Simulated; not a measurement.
Calculated with an electronic-structure code (gas phase, PBE0-D4/def2-TZVP geometries, no zero-point term in ΔE). CCSD(T)/CBS adds triple-zeta CCSD(T) − MP2 to the extrapolated MP2 energy (def2 sets, frozen cores). Functionals use def2-TZVPP. B3LYP here is the variant with VWN-RPA as its local correlation; programs differ in this. def2 core potentials past Kr. For Sn, W outer-core shells are correlated without core-valence functions, which leaves a few kJ/mol of doubt a bond. One conformer a species, not always the lowest.

Consider the substitution at a C–Al bond: `[CH3][Al]1[CH2][SnH2]1` + `[O]=[W]([OH])([OH])([Cl])[Cl]` → `C[O][W](=[O])([OH])([Cl])[Cl]` + `[CH2]1[AlH][SnH2]1`.

```
             level  ΔE (kJ/mol)  difference from CCSD(T)/CBS
         r2SCAN-D4         87.8                          2.6
           PBE0-D4         85.8                          0.6
           ωB97X-V         80.0                         -5.2
               PBE         87.7                          2.5
             B3LYP         84.1                         -1.1
     HF/def2-TZVPP         72.3                        -12.9
    MP2/def2-TZVPP         84.9                         -0.3
SCS-MP2/def2-TZVPP         79.0                         -6.2
CCSD(T)/def2-TZVPP         80.3                         -4.9
     HF/def2-QZVPP         72.3                        -12.9
       CCSD(T)/CBS         85.2                            0
```

Largest T1 diagnostic among the species: 0.021, so the coupled-cluster value is less sure than usual.

In def2-TZVPP, CCSD(T) changes the Hartree–Fock value by +8.0 kJ/mol (the triples alone add −0.5 kJ/mol) and MP2 changes it by +12.6 kJ/mol. The D4 term adds −4.6 kJ/mol with B3LYP and −2.5 kJ/mol with PBE0; it sums over pairs of atoms, weighted by their polarisabilities, and B3LYP, whose exchange is more repulsive, gets the larger term.

CCSD(T)/CBS has its own doubt, a few kJ/mol and more with outer-core shells, so smaller differences from it don't rank the levels.

Wall-clock times of runs on species here (8 to 11 atoms): PBE0-D4/def2-TZVPP single point (4 runs), 1.7 to 9.6 s each on 2 to 4 threads, plus one NVIDIA H100 GPU for one of the runs; MP2/def2-QZVPP single point (4 runs), 3.6 to 29 s each on 2 to 4 threads, plus one NVIDIA H100 GPU for 2 of the runs; CCSD(T)/def2-TZVPP single point (4 runs), 8 to 76 s each on 2 to 4 threads, plus one NVIDIA H100 GPU for 2 of the runs; PBE0-D4/def2-TZVP vibrational analysis (2 runs), 80 s to 3.5 min each on 2 to 4 threads. They ran on various AMD EPYC and Intel Xeon processors. The hosts and some GPUs were shared, and the program was a development build.
